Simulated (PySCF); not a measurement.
A made-up structure of CH$_{3}$NSSi, closed shell:

N1  (-0.747, -2.163, 1.270)
C2  (-0.274, -1.197, 0.858)
Si3  (0.482, 0.341, 0.159)
S4  (-0.934, 1.425, -0.986)
H5  (1.650, -0.105, -0.631)
H6  (-0.075, -1.380, 1.883)
H7  (-1.029, 0.485, -1.943)
(Å)

It is relaxed with PBE-D4/def2-SVP and then PBE0-D4/def2-TZVP (PySCF 2.14 with density fitting (its default auxiliary sets; JK sets also for MP2 and CCSD(T))). Atoms count as bonded within 1.22 times the sum of their covalent radii (H–H: 0.88 Å). The end point is not checked to be a true minimum.

Q: Does its bonding change? (Judge from chemistry; the calculation decides.)

A: By the calculation: Yes. Formed: none; broken: C2–H6.

Where it ends: The first stage lowers the energy by 2.94 eV in 17 steps. It ends as CH₃NSSi ([NH][C][SiH][SH]):
```xyz
7
angstrom
N -0.3824 -1.7300 1.5344
C 0.0224 -0.9107 0.7856
Si 0.7034 0.5506 -0.1033
S -1.0734 1.2915 -1.0962
H 1.5003 -0.2261 -1.1070
H -0.4376 -1.8585 2.5333
H -1.3044 0.2657 -1.9330
```

Labels in which every atom is bracketed show which atoms are joined, not bond orders.

For scale, one of the runs: PBE0-D4/def2-TZVP relaxation, 154 basis functions, launched by `OMP_NUM_THREADS=2 python run.py`. The run took 110 s on 2 CPU threads of a Oxide Virtual Turin-like (shared host), with 1.4 GiB of host memory at its peak.
